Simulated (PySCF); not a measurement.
Stepwise substitution at one centre (In Cl-N(CH3)2). Isolated molecules, 0 K electronic values unless said otherwise. One relaxed conformer stands for each flexible species; it need not be the lowest. Strings in code marks are SMILES.

The HOMO–LUMO gap from two functionals at the same geometries (PBE0-D3(BJ)/def2-SVP), both in PySCF: PBE-D3(BJ)/def2-TZVP and TPSSh-D3(BJ)/def2-TZVP. 

| species | TPSSh-D3(BJ)/def2-TZVP (eV) |
|---|---|
| 0 of 3 Cl replaced by N(CH3)2 | 5.18 |
| 1 of 3 Cl replaced by N(CH3)2 (`[Cl][In]([Cl])[N](C)C` (C–N–In–Cl torsion 180°)) | 3.42 |
| 2 of 3 Cl replaced by N(CH3)2 (`C[N](C)[In]([Cl])[N](C)C` (C–N–In–Cl torsion -4°, Cl–In–N–C torsion 4°)) | 3.62 |
| 3 of 3 Cl replaced by N(CH3)2 | 3.86 |

**Question.** What does PBE-D3(BJ)/def2-TZVP give for each?

**Answer.** 
- 0 of 3 Cl replaced by N(CH3)2: 4.03
- 1 of 3 Cl replaced by N(CH3)2 (`[Cl][In]([Cl])[N](C)C` (C–N–In–Cl torsion 180°)): 2.38
- 2 of 3 Cl replaced by N(CH3)2 (`C[N](C)[In]([Cl])[N](C)C` (C–N–In–Cl torsion -4°, Cl–In–N–C torsion 4°)): 2.54
- 3 of 3 Cl replaced by N(CH3)2: 2.77
Over these rows, drawn at random from the members with no instability flagged (it was tested for open shells, ions and some series alone), PBE minus TPSSh-D3(BJ): mean -1.09 eV, from -1.15 eV to -1.04 eV.
